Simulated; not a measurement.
Species: the nickel ion Ni15+. Configuration: [Ne] 3s2 3p1.

All-electron calculation, scalar-relativistic Kohn-Sham, PBE, spin-polarised, spherical densities, finite nucleus; open shells are filled with parallel spins first; Fermi nuclear charge, rms radius 3.7757 fm. Program: a radial shooting solver on a logarithmic mesh with Libxc functionals.

Energy parts (eV):
part                      energy
total                 -38415.105
kinetic                39003.094
electron-nucleus      -84910.710
Hartree                 8799.444
exchange-correlation   -1306.933

Orbitals (lengths in bohr, moments of r in powers of bohr; r(90%) holds 90 % of the orbital's charge):
orbital  occ.  eigenvalue (eV)  <1/r>  r(90%)
1s up       1        -8728.660  28.09  0.0966
1s down     1        -8727.769  28.10  0.0966
2s up       1        -1478.816  6.136   0.374
2s down     1        -1478.009  6.137   0.374
2p up       3        -1345.558  6.017   0.346
2p down     3        -1344.459  6.017   0.346
3s up       1        -520.4108  2.319   0.907
3s down     1        -515.8320  2.316   0.910
3p up       1        -479.3042  2.241   0.913
3p down     0        -474.8190  2.239   0.915

The highest occupied level is 3p up at -479.30 eV. Spin moment in Bohr magnetons: 1. Summed over all electrons, <r^2> = 1.802 bohr^2, which gives a Langevin (diamagnetic) susceptibility term of -1.43 x 10^-6 cm^3/mol. The spin density at the nucleus is -0.864 e/bohr^3 (1s -1.198, 2s -0.005, 3s 0.339).

The calculation behind this took 0.1 s of wall time on one thread (processor not recorded).
